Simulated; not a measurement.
Onium cations: r2SCAN-D4/def2-TZVP single points on relaxed structures, gas phase. Core potentials for I, no spin–orbit coupling. The structures are stationary points that may keep the symmetry of their start.

| species | atoms | state | geometry | HOMO (eV) | LUMO (eV) | gap (eV) | point group (within 0.1 Å) |
| --- | --- | --- | --- | --- | --- | --- | --- |
| diphenyliodonium (C12H10I⁺) | 23 | singlet | PBE-D4/def2-SVP | -10.50 | -6.66 | 3.84 | – |
| bis(4-fluorophenyl)iodonium (C12H8F2I⁺) | 23 | singlet | r2SCAN-D4/def2-SVP | -10.38 | -6.72 | 3.66 | C2 |
| phenacyltetrahydrothiophenium (C12H15OS⁺) | 29 | singlet | PBE-D4/def2-SVP | -9.83 | -6.23 | 3.60 | – |

The gap (eV) runs from 3.60 (phenacyltetrahydrothiophenium) to 3.84 (diphenyliodonium).

Time and hardware: 9 of the runs behind this took 9 s to 3 min of wall time each (median 30 s), on 4 threads of various Arm Neoverse and Intel Xeon processors. Shared hosts; development build.
